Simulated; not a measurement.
Results of a calculation; reference values are marked as such.
Species: He II. Configuration: 1s0.75 2s0.25 (fractional occupations, a model configuration).

Level of theory: non-relativistic Kohn-Sham, LDA (Slater exchange, VWN5 correlation), spin-polarised, spherical densities, point nucleus; open shells are filled with parallel spins first (a radial shooting solver on a logarithmic mesh with Libxc functionals).

Energy parts (Ry):
total: -3.22390
kinetic: 3.19490
electron-nucleus: -6.43946
Hartree: 0.85626
exchange-correlation: -0.83560

Orbitals (lengths in bohr, moments of r in powers of bohr):
1s up: occ. 0.75; eigenvalue (Ry) -3.31780; <r^2> 0.7568
2s up: occ. 0.25; eigenvalue (Ry) -0.59263; <r^2> 13.88
2p up: occ. 0; eigenvalue (Ry) -0.52811; <r^2> 11.73

The highest occupied level is 2s up at -8.063 eV. Spin moment in Bohr magnetons: 1. Summed over all electrons, <r^2> = 4.038 bohr^2, which gives a Langevin (diamagnetic) susceptibility term of -3.2 x 10^-6 cm^3/mol. The electron density at the nucleus is 1.999 e/bohr^3.

The run behind this took 0.04 s on one thread (processor not recorded).
